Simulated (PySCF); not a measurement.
**Telling isomers of C$_{5}$H$_{11}$ClOSi$_{2}$ apart by NMR**

Computed data (PySCF 2.14): PBE0/pcSseg-1 with gauge-including orbitals, geometry: GFN2-xTB. Non-relativistic Hamiltonian, one averaged value for each set of equivalent atoms, a single conformation, in vacuum.

Referencing at the same level of theory: TMS for 1H, 13C. Where no couplings were computed, multiplicities follow the n + 1 count of equivalent neighbours, and m marks all less simple cases (inequivalent or close neighbours, rings, F or P nearby). Shifts are as computed. Against solution values, carbons near 30 ppm lie about +3 ppm off and those near 130 ppm about +5 ppm; carbons on Cl a further +6 ppm. Of 1211 compounds with measured shifts, 218 miss one by over three times the rms of a fit or turn the order of signals round; such compounds aren't used in these exercises. Carbons bonded to Cl come out too deshielded.

(1) Tabulate the signals of `C=C/C(=C/[SiH2]OC)[SiH2]Cl`, `CCC(C(=O)Cl)=C([SiH3])[SiH3]`, `CC/C([SiH3])=C(/[SiH3])C(=O)Cl` and their relative energies.

(2) What is the quickest way to tell CCC(C(=O)Cl)=C([SiH3])[SiH3] from CC/C([SiH3])=C(/[SiH3])C(=O)Cl?

(3) What is the quickest way to tell C=C/C(=C/[SiH2]OC)[SiH2]Cl from CCC(C(=O)Cl)=C([SiH3])[SiH3]?

(4) What is the quickest way to tell C=C/C(=C/[SiH2]OC)[SiH2]Cl from CC/C([SiH3])=C(/[SiH3])C(=O)Cl?

Answers

(1) 
| SMILES | carbon types | δC | δH | E rel. (kcal/mol) |
| --- | --- | --- | --- | --- |
| C=C/C(=C/[SiH2]OC)[SiH2]Cl | 1×C 2×CH 1×CH2 1×CH3 | 163.2, 159.0, 152.4, 125.2, 54.1 | 6.95 (t, 1H), 6.67 (m, 1H), 5.71 (m, 1H), 5.61 (m, 1H), 5.31 (d, 2H), 5.23 (s, 2H), 3.87 (s, 3H) | 0.0 |
| CCC(C(=O)Cl)=C([SiH3])[SiH3] | 3×C 1×CH2 1×CH3 | 181.0, 181.0, 166.2, 34.5, 16.5 | 4.46 (s, 3H), 4.39 (s, 3H), 2.89 (q, 2H), 1.30 (t, 3H) | 31.0 |
| CC/C([SiH3])=C(/[SiH3])C(=O)Cl | 3×C 1×CH2 1×CH3 | 177.1, 175.6, 148.9, 39.9, 17.1 | 4.41 (s, 3H), 4.31 (s, 3H), 2.58 (q, 2H), 1.18 (t, 3H) | 34.0 |

Energies are electronic energies at PBE0/pcSseg-1 on these geometries, without zero-point or thermal terms, each for the one conformer computed, which needn't be the lowest.

(2) Both give the same number of carbon signals, with the same numbers of each carbon type, so the positions decide. The first has an α carbon of a C=C–C=O unit (C) at 166.2 ppm, the second an α carbon of a C=C–C=O unit (C) at 148.9 ppm. Their most deshielded carbons lie at 181.0 and 177.1 ppm.

(3) Both give the same number of carbon signals, but DEPT or the intensities differ. The first has an alkene CH at 159.0 ppm, the second an allylic sp3 CH2 at 34.5 ppm. Their most deshielded carbons lie at 163.2 and 181.0 ppm. In the proton spectra the most deshielded non-exchanging signals are 6.95 (t, 1H) and 4.46 (s, 3H).

(4) Both give the same number of carbon signals, but DEPT or the intensities differ. The first has an alkene CH at 159.0 ppm, the second an allylic sp3 CH2 at 39.9 ppm. Their most deshielded carbons lie at 163.2 and 177.1 ppm. In the proton spectra the most deshielded non-exchanging signals are 6.95 (t, 1H) and 4.41 (s, 3H).

Timing: 3 timed runs behind this (PBE0/pcSseg-1 NMR shielding; inputs of 20 atoms) took 51 s to 1.7 min of wall time each, on one thread of Arm Neoverse N1 or Arm Neoverse V1. The hosts were shared, so the times are rough.
